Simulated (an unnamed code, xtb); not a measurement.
One start relaxed at several levels (xtb for GFN2-xTB, else the unnamed code in def2-SVP; the unnamed code runs unrestricted): C5H11O3Si (intended: SMILES [CH2]O[Si](C=C)(OC)OC), reference geometry (rough xTB geometry).

```xyz
20

C      1.6180    -1.1577    -2.0600
O      0.6670    -0.3433    -1.5774
Si     0.1295    -0.0136    -0.0711
C     -0.9766     1.4900    -0.3377
C     -0.7282     2.4912    -1.1696
O      1.4373     0.2068     0.8617
C      1.4982     0.3955     2.2504
O     -0.6702    -1.2471     0.6437
C     -1.8946    -1.8352     0.2944
H      1.8157    -1.0628    -3.1109
H      2.2984    -1.6451    -1.3887
H     -1.8828     1.5384     0.2547
H     -1.3920     3.3352    -1.2770
H      0.1563     2.4999    -1.7841
H      2.5364     0.2616     2.5563
H      0.8659    -0.3280     2.7666
H      1.1707     1.4058     2.5096
H     -1.8282    -2.9034     0.5069
H     -2.1241    -1.6907    -0.7634
H     -2.6969    -1.3977     0.8956
```
Charge 0, spin multiplicity 2.

PBE started from a stationary point reached with GFN2-xTB; B3LYP (VWN5) started from a stationary point reached with GFN2-xTB. Bonds are judged by distance (1.2 times the sum of covalent radii, 1.32 for bridging hydrogen, 1.5 where pieces are held stiffly; atoms across a flat four-ring of two O, N, S or halogen bridges, and doubly bridged s-block atoms, are not joined).

The multiplicity alone is fixed; the levels may sit in different spatial states.

```
level                                                        first stationary point  lowering from it (kcal/mol)  final structure  point group  C–C bonds (Å)   C–O bonds (Å)  C–Si bonds (Å)  lowest mode (cm⁻¹)  rough cost (core-s, shared machine)
------------  ---------------------------------------------------------------------  ---------------------------  ---------------  -----------  -------------  --------------  --------------  ------------------  -----------------------------------
GFN2-xTB      very flat minimum (lowest mode 18 cm⁻¹; its symmetry is not resolved)                          0.0       same bonds           C1          1.324  1.341 to 1.402           1.883                  18                                    -
PBE                                                                         minimum                          0.0       same bonds           C1          1.349  1.362 to 1.416           1.859                  28      1000 (from a pre-relaxed start)
B3LYP (VWN5)                                                                minimum                          0.0       same bonds           C1              …               …               …                  21      3000 (from a pre-relaxed start)
```

**Question.** Estimate the withheld B3LYP (VWN5) entries.

**Answer.** 
- B3LYP (VWN5), C–C bonds (Å): 1.341
- B3LYP (VWN5), C–O bonds (Å): 1.358 to 1.411
- B3LYP (VWN5), C–Si bonds (Å): 1.855

GFN2-xTB: Another start of this set ends 1.60 kcal/mol lower at this level (same bonds; that end against this one: another conformation, C–O–Si–C torsions 62/63/68° against 57/76/170°; C1).
GFN2-xTB: This xTB method has no spin polarisation; the multiplicity only sets the occupations.
PBE, B3LYP (VWN5): At the end point <S²> = 0.75.
B3LYP (VWN5): Another start of this set ends 0.45 kcal/mol lower at this level (same bonds; that end against this one: another conformation, H–C–O–Si torsions 27/49/55/66/72/169° against 26/27/49/72/94/147°; C1).
